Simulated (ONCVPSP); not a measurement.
## neodymium (Nd): ONCV pseudisation with PBE, non-relativistic reference atom.

neodymium, optimised norm-conserving Vanderbilt (ONCV), made with ONCVPSP 4.0.1 (PBE, non-relativistic). Core [Kr] 4d10, reference 4f4 5s2 5p6 6s2. Waves: 5s+6s: rc 0.60 bohr, ncon 5, nbas 8, qcut 18.9 1/bohr, 2 projectors; 5p: rc 0.70 bohr, ncon 3, nbas 6, qcut 12.6 1/bohr, 3 projectors, debl 1.3 Ha; d scattering state at 0.28 Ha: rc 1.60 bohr, ncon 3, nbas 6, qcut 5.1 1/bohr, 2 projectors, debl 3.5 Ha; 4f: rc 1.55 bohr, ncon 5, nbas 10, qcut 9 1/bohr, 3 projectors, debl 3.9 Ha. Local part: polynomial inside 0.40 bohr (lpopt 5, dvloc0 3 Ha). Core correction: Teter function fitted to the true core (icmod 2), fcfact 0.35.

All-electron outer shells of the reference configuration (PBE, non-relativistic, ld1.x):

| shell | level (eV) | outermost node (bohr) | outermost maximum (bohr) |
| --- | --- | --- | --- |
| 5s | -36.25 | 0.76 | 1.39 |
| 5p | -21.65 | 0.79 | 1.54 |
| 4f | -4.67 | – | 0.65 |
| 6s | -3.31 | 1.88 | 4.03 |

Problem. Does this generation succeed?

Solution. No. ONCVPSP 4.0.1 stopped with "ERROR pspot: first pseudo wave function has node, program will stop": the optimised pseudo-wave of the first projector has a node, so the radial equation cannot be inverted for a potential. The 5s radius of 0.60 bohr lies inside the outermost node of the all-electron wave at 0.76 bohr; The 5p radius of 0.70 bohr lies inside the outermost node of the all-electron wave at 0.79 bohr. It happened in the s channel.

Run time: the ONCVPSP run behind this lasted 0.31 s of wall time on one thread (processor not recorded).
